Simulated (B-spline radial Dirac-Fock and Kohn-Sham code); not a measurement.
**The free uranium atom: differential elastic cross section for electrons at 795 eV**

Model: relativistic (Dirac) partial waves in the static field of the Dirac-Fock atom with Furness-McCarthy exchange, without polarisation or absorption potentials. Program: an atomic code on a B-spline grid.

| θ (°) | dσ/dΩ (a₀²/sr) | Sherman function |
| --- | --- | --- |
| 0 | 395 | 0.000 |
| 10 | 28.8 | 0.002 |
| 20 | 3.99 | -0.013 |
| 30 | 1.13 | -0.028 |
| 40 | 0.705 | 0.059 |
| 50 | 0.552 | 0.105 |
| 60 | 0.179 | 0.069 |
| 70 | 0.0558 | -0.444 |
| 80 | 0.280 | -0.044 |
| 90 | 0.376 | 0.056 |
| 100 | 0.156 | 0.159 |
| 110 | 0.0156 | -0.609 |
| 120 | 0.217 | -0.215 |
| 130 | 0.429 | -0.124 |
| 140 | 0.278 | -0.112 |
| 150 | 0.0171 | -0.319 |
| 160 | 0.186 | 0.033 |
| 170 | 0.762 | 0.007 |
| 180 | 1.09 | 0.000 |

Q: What integrated cross sections go with this distribution?

A: The total elastic cross section is 17.3 a₀², the first transport cross section 3.27 a₀² and the second, weighted with (3/2) sin²θ, 3.76 a₀². The mean deflection is ⟨1 − cos θ⟩ = 0.189, and 8.0 % of the collisions scatter beyond 90°.

On this grid of angles the cross section has minima near 70°, 110°, 150°, from interference among the few low partial waves with large phase shifts.

Values without a named source are computed, but for edge energies of neutral atoms, which are taken from tables.
